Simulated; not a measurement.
Reactions of `N=[CH][AlH][F]`.

Calculated with an electronic-structure code (gas phase, PBE0-D4/def2-TZVP geometries, no zero-point term in ΔE). CCSD(T)/CBS is the MP2 limit (def2-TZVPP, def2-QZVPP) plus CCSD(T) − MP2 in def2-TZVPP, frozen cores. This one scheme is used for every species. Functionals use def2-TZVPP. B3LYP here is the variant with VWN-RPA as its local correlation; programs differ in this. For Br outer-core shells are correlated without core-valence functions, which leaves a few kJ/mol of doubt a bond. Scalar relativity is left out up to krypton. Each species was taken in one conformer, which may not be the lowest.

```json
{"reaction": "`N=[CH][AlH][F]` + `C[Si@H](O)N[Si@@H](O)F` → `[CH3][AlH][CH]=N` + `O[Si@@H](F)N[Si@@H](O)F`", "ωB97X-V (kJ/mol)": "35", "HF/CBS(def2) (kJ/mol)": "24", "B3LYP-D4 (kJ/mol)": "36", "ωB97M-V (kJ/mol)": "34", "CCSD(T)/CBS(def2) (kJ/mol)": "35"}
{"reaction": "`N=[CH][AlH][F]` + `OB(F)CF` → `O[B](F)[AlH][F]` + `N=CCF`", "ωB97X-V (kJ/mol)": "33", "HF/CBS(def2) (kJ/mol)": "39", "B3LYP-D4 (kJ/mol)": "36", "ωB97M-V (kJ/mol)": "39", "CCSD(T)/CBS(def2) (kJ/mol)": "37"}
{"reaction": "`N=[CH][AlH][F]` + `N[SiH3]` → `[F][AlH][NH][SiH3]` + `C=N`", "ωB97X-V (kJ/mol)": "-117", "HF/CBS(def2) (kJ/mol)": "-127", "B3LYP-D4 (kJ/mol)": "-118", "ωB97M-V (kJ/mol)": "-117", "CCSD(T)/CBS(def2) (kJ/mol)": "-121"}
{"reaction": "`N=[CH][AlH][F]` + `C[S][Zn][OH]` → `N=[CH][AlH][OH]` + `C[S][Zn][F]`", "ωB97X-V (kJ/mol)": "10", "HF/CBS(def2) (kJ/mol)": "3", "B3LYP-D4 (kJ/mol)": "11", "ωB97M-V (kJ/mol)": "11", "CCSD(T)/CBS(def2) (kJ/mol)": "13"}
{"reaction": "`N=[CH][AlH][F]` + `CC(O)(F)S` → `[F][AlH][SH]` + `CC(O)(F)C=N`", "ωB97X-V (kJ/mol)": "-159", "HF/CBS(def2) (kJ/mol)": "-172", "B3LYP-D4 (kJ/mol)": "-155", "ωB97M-V (kJ/mol)": "-158", "CCSD(T)/CBS(def2) (kJ/mol)": "-161"}
{"reaction": "`N=[CH][AlH][F]` + `COCCOC` → `CO[CH2][AlH][F]` + `COCC=N`", "ωB97X-V (kJ/mol)": "5", "HF/CBS(def2) (kJ/mol)": "12", "B3LYP-D4 (kJ/mol)": "4", "ωB97M-V (kJ/mol)": "4", "CCSD(T)/CBS(def2) (kJ/mol)": "7"}
{"reaction": "`N=[CH][AlH][F]` + HBr → `[F][AlH][Br]` + `C=N`", "ωB97X-V (kJ/mol)": "-173", "HF/CBS(def2) (kJ/mol)": "-192", "B3LYP-D4 (kJ/mol)": "-170", "ωB97M-V (kJ/mol)": "-173", "CCSD(T)/CBS(def2) (kJ/mol)": "-176"}
{"reaction": "`N=[CH][AlH][F]` + `N=C(N)O` → `N=[C](N)[AlH][F]` + `N=CO`", "ωB97X-V (kJ/mol)": "-24", "HF/CBS(def2) (kJ/mol)": "-13", "B3LYP-D4 (kJ/mol)": "-29", "ωB97M-V (kJ/mol)": "-25", "CCSD(T)/CBS(def2) (kJ/mol)": "-25"}
{"reaction": "`N=[CH][AlH][F]` + CH₃SH → `CSC=N` + `[F][AlH2]`", "ωB97X-V (kJ/mol)": "-14", "HF/CBS(def2) (kJ/mol)": "-4", "B3LYP-D4 (kJ/mol)": "-16", "ωB97M-V (kJ/mol)": "-11", "CCSD(T)/CBS(def2) (kJ/mol)": "-10"}
{"reaction": "`N=[CH][AlH][F]` + H₂O → `N=[CH][AlH][OH]` + H–F", "ωB97X-V (kJ/mol)": "47", "HF/CBS(def2) (kJ/mol)": "54", "B3LYP-D4 (kJ/mol)": "47", "ωB97M-V (kJ/mol)": "47", "CCSD(T)/CBS(def2) (kJ/mol)": "47"}
```

Largest T1 diagnostic: 0.015, for `C[S][Zn][OH]`.

Wall times of runs on species here (2 to 16 atoms): PBE0-D4/def2-TZVPP single point (29 runs), 0.15 to 8.5 s each on 2 to 4 threads, plus one NVIDIA H100 GPU for 3 of the runs; B97M-V/def2-TZVPP single point (22 runs), 0.45 to 12 s each on 2 to 4 threads, plus one NVIDIA H100 GPU for one of the runs; wB97M-V/def2-TZVPP single point (29 runs), 0.55 to 16 s each on 2 to 4 threads, plus one NVIDIA H100 GPU for 3 of the runs; CCSD(T)/def2-QZVPP single point (9 runs), 0.75 s to 9.2 min each on 2 to 4 threads; PBE0-D4/def2-TZVP relaxation (29 runs), 0.76 to 76 s each on 2 to 4 threads, plus one NVIDIA H100 GPU for 3 of the runs; PBE0-D4/def2-TZVP vibrational analysis (22 runs), 0.8 s to 3.1 min each on 2 to 4 threads, plus one NVIDIA H100 GPU for one of the runs. They ran on various AMD EPYC, Arm Neoverse and Intel Xeon processors (where recorded). Some hosts and some GPUs were shared, and the program was a development build.
